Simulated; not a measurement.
Q: All-electron atom: Db III in [Hg] 5f14 6p5 6d2 7s1 6f1 (not the ground configuration). Calculated with a radial shooting solver on a logarithmic mesh with Libxc functionals: Dirac Kohn-Sham, PBE, spin-unpolarised, spherical densities, finite nucleus; open shells fill j = l - 1/2 first; Fermi nuclear charge, rms radius 5.96 fm (estimated from 0.836 A^(1/3) + 0.57 fm). Some entries of the table are withheld. Estimate them.

orbital  occ.  eigenvalue (hartree)  <1/r> (bohr^-1)  <r> (bohr)
1s1/2       2             -5920.357            159.1     0.01106
2s1/2       2             -1167.207              (1)     0.04547
2p1/2       2             -1133.382            41.91         (2)
2p3/2       4             -855.1334            26.61         (3)
3s1/2       2             -307.3308            14.85      0.1195
3p1/2       2                   (4)              (5)      0.1111
3p3/2       4                   (6)              (7)      0.1328
3d3/2       4             -199.6740            10.65      0.1136
3d5/2       6             -187.4761            9.961      0.1197
4s1/2       2             -84.91831            6.357      0.2570
4p1/2       2             -77.23772            6.262      0.2531
4p3/2       4             -58.85884            4.873      0.2937
4d3/2       4             -46.81856            4.703      0.2861
4d5/2       6             -43.66150            4.459      0.2974
4f5/2       6             -27.80471            4.233      0.2781
4f7/2       8             -26.90318            4.142      0.2834
5s1/2       2             -21.04165            2.910      0.5163
5p1/2       2             -17.75493            2.802      0.5285
5p3/2       4             -12.79007            2.263      0.6119
5d3/2       4              -7.99208            2.048      0.6598
5d5/2       6              -7.26860            1.948      0.6870
6s1/2       2              -3.97941            1.235       1.108
6p1/2       2              -2.92507            1.118       1.208
6p3/2       3              -2.06231           0.8922       1.452
5f5/2       6              -1.84787            1.493      0.8801
5f7/2       8              -1.72405            1.451      0.9046
6d3/2       2              -0.91504              (8)       1.965
7s1/2       1              -0.89780           0.4849       2.634
6d5/2       0              -0.84983              (9)       2.071
6f5/2       1              -0.23812           0.2354       5.097
6f7/2       0              -0.23662           0.2329       5.149

A: 
(1) 2s1/2 <1/r> (bohr^-1): 41.68
(2) 2p1/2 <r> (bohr): 0.03592
(3) 2p3/2 <r> (bohr): 0.04810
(4) 3p1/2 eigenvalue (hartree): -291.2149
(5) 3p1/2 <1/r> (bohr^-1): 14.82
(6) 3p3/2 eigenvalue (hartree): -224.9418
(7) 3p3/2 <1/r> (bohr^-1): 10.75
(8) 6d3/2 <1/r> (bohr^-1): 0.6468
(9) 6d5/2 <1/r> (bohr^-1): 0.6104

Timing: the run behind this needed 0.25 s of wall time on one thread (processor not recorded).
